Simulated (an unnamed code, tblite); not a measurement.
Removing and adding an electron: Cu(CO)(vinyl) (C3H3CuO). Total charge 0; singlet. Geometry: r2SCAN-D4/def2-SVP. The unnamed code, gas phase; energy differences of separate SCF runs; the oxidised species was run as a doublet alone; the reduced species was run as a doublet alone.

Cartesian coordinates in Å:
```
Cu -0.0192 1.1043 0.1683
C -0.6383 2.7965 0.0500
O -1.0352 3.8622 -0.0236
C 0.6163 -0.6758 0.2921
C 0.0225 -1.7434 -0.2809
H 1.5322 -0.9160 0.8609
H -0.8966 -1.6607 -0.8778
H 0.4183 -2.7672 -0.1890
```

The xTB rows come from tblite.

(1) Estimate orbital energies and vertical ionisation energies and electron affinities at: GFN1-xTB; GFN2-xTB; PBE-D4/def2-TZVP; PBE-D4/def2-TZVPD; r2SCAN-D4/def2-TZVP; r2SCAN-D4/def2-TZVPD; PBE0-D4/def2-TZVP; PBE0-D4/def2-TZVPD.

Results:

(1) 
```
               level  −HOMO (eV)  vertical IE (eV)  −LUMO (eV)  vertical EA (eV)  HOMO–LUMO gap (eV)  IE − EA (eV)                       remarks
            GFN1-xTB       10.80             13.70        9.33              6.01                1.47          7.69                             –
            GFN2-xTB        9.82             12.70        8.80              5.02                1.02          7.68                             –
    PBE-D4/def2-TZVP        5.73              8.77        3.24                 –                2.49             –                             –
   PBE-D4/def2-TZVPD        5.76                 –        3.30              0.44                2.46             –  HOMO above zero (-1 doublet)
 r2SCAN-D4/def2-TZVP        5.86              8.72        3.09                 –                2.77             –                             –
r2SCAN-D4/def2-TZVPD        5.88                 –        3.14              0.47                2.74             –  HOMO above zero (-1 doublet)
   PBE0-D4/def2-TZVP        6.75              8.71        2.32                 –                4.43             –                             –
  PBE0-D4/def2-TZVPD        6.78                 –        2.40              0.44                4.38             –  HOMO above zero (-1 doublet)
```

   A HOMO above zero means that the electron is unbound at that level or that self-interaction error raises the level; the energy of removing that electron tells which. Raw xTB energy differences between charge states are shifted by several eV; the methods need an empirical correction for them.

Wall times with 8 atoms in the input: PBE-D4/def2-TZVP single point in the unnamed code (2 runs), 1.9 to 6.5 s each on 4 threads; PBE-D4/def2-TZVPD single point in the unnamed code (2 runs), 2.2 to 9 s each on 4 threads; PBE0-D4/def2-TZVP single point in the unnamed code (2 runs), 2.3 to 10 s each on 4 threads; PBE0-D4/def2-TZVPD single point in the unnamed code (2 runs), 3.3 to 15 s each on 4 threads; r2SCAN-D4/def2-TZVP single point in the unnamed code (2 runs), 3.6 to 15 s each on 4 threads; r2SCAN-D4/def2-TZVPD single point in the unnamed code (2 runs), 4.6 to 21 s each on 4 threads. They ran on Arm Neoverse V2. The times give a sense of scale, and aren't a controlled comparison. The hosts were shared, so the times are rough. The unnamed code was a development build.
